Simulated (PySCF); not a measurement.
Correlation energy of Rh- (rhodium, charge -1)

[Kr] 4d8 5s2, high-spin 3F determinant. All numbers are calculated (PySCF 2.14, the spin-free X2C one-electron Hamiltonian (Gaussian nucleus), in aug-cc-pwCVTZ-DK (11s10p8d4f3g, 136 functions)). Frozen: [Kr]; 10 electrons correlated.

```csv
level,correlation energy (mhartree)
CCSD,-294.02
(T),-16.99
CCSD(T),-311.01
```

Diagnostics: T1 = 0.077, D1 = 0.3352, largest double amplitude 0.078.

Problem. Is a single reference adequate?

Solution. Not fully. T1 exceeds 0.03, a sign that the reference determinant is poor.

Run time: the PySCF run behind this needed 4.1 min of wall time on one thread of Arm Neoverse V1. The host was shared, so the time is rough. Work shared with other runs, such as the integrals, isn't counted.
